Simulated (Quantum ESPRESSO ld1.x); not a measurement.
Results of a calculation; reference values are marked as such.
Species: the actinium ion Ac85+. Configuration: [He] 2s1 7p1 (not the ground configuration).

Level of theory: Dirac Kohn-Sham, LDA (Slater exchange, Perdew-Zunger correlation), spin-unpolarised, spherical densities, point nucleus; open shells fill j = l - 1/2 first (ld1.x of Quantum ESPRESSO 7.5).

Energy parts (Ry):
| part | energy |
|---|---|
| total | -20237.65 |
| kinetic | 26718.46 |
| electron-nucleus | -47208.89 |
| Hartree | 390.70 |
| exchange-correlation | -137.91 |

Orbitals (lengths in bohr, moments of r in powers of bohr; r(max) is where P^2 peaks; r(90%) holds 90 % of the orbital's charge):
orbital  occ.  eigenvalue (Ry)  r(90%)    r(max)  <1/r>       <r^4>
1s1/2       2         -8759.38  0.0263  0.008588  116.3   2.278e-07
2s1/2       1         -2213.88  0.0897   0.04969  30.53  0.00002667
7p1/2       1         -159.994    1.07    0.8788  2.004      0.6328
7p3/2       0         -154.058    1.11    0.9149  1.851      0.7341

The highest occupied level is 7p1/2 at -2176.8 eV. Summed over all electrons, <r^2> = 0.7014 bohr^2, which gives a Langevin (diamagnetic) susceptibility term of -0.555 x 10^-6 cm^3/mol.

Run time: the calculation behind this took 0.63 s (wall time) on one thread (processor not recorded).
